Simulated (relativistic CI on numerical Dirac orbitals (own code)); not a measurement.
# Radial parameters of Cn⁹⁸⁺

Method of calculation: Dirac-Coulomb-Breit CI, KLI orbitals optimised for each configuration, model QED (radiative potential, 1s self-energy scaled to tabulated hydrogen-like ionisation energies up to Z = 110 and extrapolated), unscaled Slater integrals (own radial code, finite nucleus).

Slater integrals F^k, G^k are unscaled and averaged over j, outside the closed core [Ne]; ζ comes from projecting the Hamiltonian with its Breit term on Σ l·s of the shell.

- 3s2 3p2: F^2(3p,3p) = 879350, ζ(3p) = 1.6209e+07 cm⁻¹; <r>(3p) = 0.1059, <r^2>(3p) = 0.01321 (bohr units).
- 3s2 3p 3d: ζ(3p) = 1.6211e+07, F^2(3p,3d) = 906480, G^1(3p,3d) = 954030, G^3(3p,3d) = 635800, ζ(3d) = 1.7538e+06 cm⁻¹; <r>(3p) = 0.1059, <r^2>(3p) = 0.01322, <r>(3d) = 0.09797, <r^2>(3d) = 0.01109 (bohr units).
- 3s 3p3: F^2(3p,3p) = 879290, G^1(3s,3p) = 1.1527e+06, ζ(3p) = 1.6214e+07 cm⁻¹; <r>(3s) = 0.101, <r^2>(3s) = 0.01183, <r>(3p) = 0.1059, <r^2>(3p) = 0.01321 (bohr units).

Averages of the first 10 configurations, taken without configuration mixing, which lowers the lowest level and can move excited configurations by several eV; other configurations of the list can lie among them:

```csv
Configuration,Parity,States,Average energy above the lowest level (eV)
3s2 3p2,even,15,4005.8
3s2 3p 3d,odd,60,5726.4
3s 3p3,odd,40,6353.3
3s2 3d2,even,45,7462.2
3p4,even,15,8742.2
3s 3p2 3d,even,300,8056.2
3p2 3d2,even,675,12127.8
3s 3p 3d2,odd,540,9774.3
3p3 3d,odd,200,10427.4
3s2 3d 4s,even,20,12707.5
```

Timing: the calculation behind this took 0.6 s on one thread (processor not recorded).
